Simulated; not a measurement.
Reactions of Cl₂F₂MoS (`[F][Mo]([F])(=[S])([Cl])[Cl]`).

Isolated molecules relaxed with PBE0-D4/def2-TZVP; ΔE leaves out vibrations. CCSD(T)/CBS adds triple-zeta CCSD(T) − MP2 to the extrapolated MP2 energy (def2 sets, frozen cores). def2 core potentials past Kr. For Ga, Hf, In, Mo, Y outer-core shells are correlated without core-valence functions, which leaves a few kJ/mol of doubt a bond. Scalar relativity is left out up to krypton. Each species was taken in one conformer, which may not be the lowest.

```json
{"reaction": "`[F][Mo]([F])(=[S])([Cl])[Cl]` + `[OH][GaH][OH]` → `[OH][Mo]([F])(=[S])([Cl])[Cl]` + `[OH][GaH][F]`", "CCSD(T)/CBS(def2) (kJ/mol)": "-3"}
{"reaction": "`[F][Mo]([F])(=[S])([Cl])[Cl]` + `CC[O][Hf]([OH])([O]CC)[O]CC` → `[OH][Mo]([F])([F])(=[S])[Cl]` + `CC[O][Hf]([Cl])([O]CC)[O]CC`", "CCSD(T)/CBS(def2) (kJ/mol)": "-35"}
{"reaction": "`[F][Mo]([F])(=[S])([Cl])[Cl]` + `C[O][Y]([OH])[OH]` → `C[O][Mo]([F])(=[S])([Cl])[Cl]` + `[OH][Y]([OH])[F]`", "CCSD(T)/CBS(def2) (kJ/mol)": "-72"}
{"reaction": "`[F][Mo]([F])(=[S])([Cl])[Cl]` + `FC=C(Cl)Cl` → `[F][Mo]([F])([F])(=[S])[Cl]` + `ClC=C(Cl)Cl`", "CCSD(T)/CBS(def2) (kJ/mol)": "-30"}
{"reaction": "`[F][Mo]([F])(=[S])([Cl])[Cl]` + `C[O][In]([OH])[OH]` → `C[O][Mo]([F])(=[S])([Cl])[Cl]` + `[OH][In]([OH])[F]`", "CCSD(T)/CBS(def2) (kJ/mol)": "?"}
{"reaction": "`[F][Mo]([F])(=[S])([Cl])[Cl]` + `OC(F)[SiH2][SiH3]` → `[OH][Mo]([F])(=[S])([Cl])[Cl]` + `FC(F)[SiH2][SiH3]`", "CCSD(T)/CBS(def2) (kJ/mol)": "?"}
```

(1) Fill in the missing values. (Estimate.)

Largest T1 diagnostic: 0.024, for `[OH][Mo]([F])([F])(=[S])[Cl]`.

Answers

(1) Computed: `[F][Mo]([F])(=[S])([Cl])[Cl]` + `C[O][In]([OH])[OH]` → `C[O][Mo]([F])(=[S])([Cl])[Cl]` + `[OH][In]([OH])[F]`: -49.9 kJ/mol; `[F][Mo]([F])(=[S])([Cl])[Cl]` + `OC(F)[SiH2][SiH3]` → `[OH][Mo]([F])(=[S])([Cl])[Cl]` + `FC(F)[SiH2][SiH3]`: +25.8 kJ/mol.

Wall times of runs on species here (5 to 27 atoms): PBE0-D4/def2-TZVP relaxation (17 runs), 10 s to 4.5 min each on 2 to 11 threads, plus one NVIDIA H100 GPU for 4 of the runs; PBE0-D4/def2-TZVP vibrational analysis (12 runs), 31 s to 3.2 min each on 2 to 8 threads, plus one NVIDIA H100 GPU for one of the runs. They ran on various AMD EPYC, Arm Neoverse and Intel Xeon processors (where recorded). Some hosts and some GPUs were shared, so the times are rough. The program was a development build.
